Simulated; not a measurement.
Results of a calculation; reference values are marked as such.
Species: neutral flerovium. Configuration: [Rn] 5f14 6d10 7s2 7p2 (a chosen configuration; the ground configuration is not known). Code: a radial shooting solver on a logarithmic mesh with Libxc functionals. Model: Dirac Kohn-Sham, BLYP, spin-unpolarised, spherical densities, point nucleus; open shells are shared between the two j in proportion to 2j + 1.

Unscreened Slater integrals over Kohn-Sham orbitals (cm^-1). Large and small components are both included.

F0(7p3/2,7p3/2): 49522
F2(7p3/2,7p3/2): 25828
F0(7p3/2,7p1/2): 57648
G2(7p3/2,7p1/2): 23915
F0(7p3/2,6d5/2): 62939
F2(7p3/2,6d5/2): 18142
G1(7p3/2,6d5/2): 7528.9
G3(7p3/2,6d5/2): 5913.2
F0(7p3/2,7s1/2): 60714
G1(7p3/2,7s1/2): 21770
F0(7p1/2,7p1/2): 73210
F0(7p1/2,6d5/2): 87295
G3(7p1/2,6d5/2): 19693
F0(7p1/2,7s1/2): 80671
G1(7p1/2,7s1/2): 52391
F0(6d5/2,6d5/2): 123630
F2(6d5/2,6d5/2): 65607
F4(6d5/2,6d5/2): 44005
F0(6d5/2,7s1/2): 102510
G2(6d5/2,7s1/2): 37498
F0(7s1/2,7s1/2): 91418

The calculation behind this took 0.35 s on one thread (processor not recorded).
